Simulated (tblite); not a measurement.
C₅H₂F₂N₂.
Atom-mapped SMILES: `[N:1]#[C:2]/[CH:3]=[C:4](\[C:5]#[N:6])[CH:7]([F:8])[F:9]` (hydrogens: H10 on C3; H11 on C7)

Computed geometry: GFN2-xTB, gas phase.

(1) Give the optimised bond lengths and angles.

## Answers

(1) 
| bond | length (Å) | order |
| --- | --- | --- |
| N1≡C2 | 1.145 | triple |
| C2–C3 | 1.408 | single |
| C3=C4 | 1.343 | double |
| C4–C5 | 1.416 | single |
| C5≡N6 | 1.145 | triple |
| C4–C7 | 1.513 | single |
| C7–F8, C7–F9 | 1.352 | single |
| C3–H10 | 1.083 | single |
| C7–H11 | 1.103 | single |

Bonds in one row agree within 0.01 Å and their mean is given. Orders are formal, as drawn. A selection of angles:
| angle | degrees |
| --- | --- |
| N1–C2–C3 | 178.8 |
| C2–C3–C4 | 122.8 |
| C2–C3–H10 | 116.3 |
| C4–C3–H10 | 120.9 |
| C3–C4–C5 | 122.7 |
| C3–C4–C7 | 122.2 |
| C5–C4–C7 | 115.1 |
| C4–C5–N6 | 178.9 |
| C4–C7–F8 | 111.1 |
| C4–C7–F9 | 110.3 |
| C4–C7–H11 | 112.3 |
| F8–C7–F9 | 106.6 |
| F8–C7–H11 | 108.3 |

Torsions: C2–C3–C4–C5 1° (synperiplanar); C3–C4–C7–F8 11° (synperiplanar). The mirror-image conformer, all signs reversed, is as good.

Of the pairs four or more bonds apart, F8···H10 is among the closest relative to their van der Waals radii: 2.40 Å, 90 % of the sum of Bondi's values. The 4 C–C bonds span 1.343 Å (C3=C4, drawn double) to 1.513 Å (C4–C7, drawn single), a spread of 0.170 Å.

Point group: C1 (no symmetry element, even within 0.4 Å). Its GFN2-xTB frequencies are all real (lowest 29 cm⁻¹). The numbers are those of one conformer. 2 starts were optimised and ended at 0.00 and 1.61 kcal/mol (GFN2-xTB); the lowest of these is shown.

On an Arm Neoverse V1 with one thread, shared host with 64 logical CPUs at a one-minute load of 13, this took 0.14 s wall. That covers the optimisation of the geometry.
